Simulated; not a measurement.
Consider the formal exchange of groups at a Ga–Si bond: `S[SiH2][GaH][I]` + `NCC1CO1` → `[I][GaH][CH]1CO1` + `NC[SiH2]S`.

Computed with an electronic-structure code on PBE0-D4/def2-TZVP structures; ΔE is electronic, products minus reactants. CCSD(T)/CBS adds triple-zeta CCSD(T) − MP2 to the extrapolated MP2 energy (def2 sets, frozen cores). DFT in def2-TZVPP. B3LYP here is the variant with VWN-RPA as its local correlation; programs differ in this. def2 core potentials past Kr. For Ga, I outer-core shells are correlated without core-valence functions, which leaves a few kJ/mol of doubt a bond. Scalar relativity is left out up to krypton. Each species was taken in one conformer, which may not be the lowest.

```tsv
level	ΔE (kJ/mol)	difference from CCSD(T)/CBS
PBE-D4	40.3	10.3
r2SCAN-D4	34.5	4.5
PBE0-D4	40.9	10.9
B3LYP-D4	34.6	4.6
ωB97X-V	31.4	1.4
ωB97M-V	28.5	-1.5
B2PLYP	29.8	-0.2
PBE	39.5	9.5
r2SCAN	34.4	4.4
PBE0	40.0	10.0
B3LYP	33.2	3.2
HF/def2-TZVPP	33.5	3.5
MP2/def2-TZVPP	24.0	-6.0
SCS-MP2/def2-TZVPP	24.4	-5.6
CCSD/def2-TZVPP	29.5	-0.5
CCSD(T)/def2-TZVPP	29.5	-0.5
HF/def2-QZVPP	32.7	2.7
MP2/def2-QZVPP	24.0	-6.0
SCS-MP2/def2-QZVPP	24.1	-5.9
HF/CBS(def2)	32.6	2.6
MP2/CBS(def2)	24.5	-5.5
CCSD/CBS(def2)	30.0	0.0
CCSD(T)/CBS	30.0	0
```

Largest T1 diagnostic among the species: 0.012.

In def2-TZVPP, CCSD(T) changes the Hartree–Fock value by −4.0 kJ/mol (the triples alone add −0.0 kJ/mol) and MP2 changes it by −9.5 kJ/mol.

CCSD(T)/CBS has its own doubt, a few kJ/mol and more with outer-core shells, so smaller differences from it don't rank the levels.

Wall-clock times of runs on species here (8 to 12 atoms): PBE-D4/def2-TZVPP single point (4 runs), 1 to 3 s each; B3LYP-D4/def2-TZVPP single point (4 runs), 1.6 to 7 s each; MP2/def2-QZVPP single point (4 runs), 9 to 28 s each; PBE0-D4/def2-TZVP vibrational analysis (2 runs), 1.8 to 3.2 min each. They ran on 4 threads of various AMD EPYC, Arm Neoverse and Intel Xeon processors. The hosts were shared with other jobs. The program was a development build.
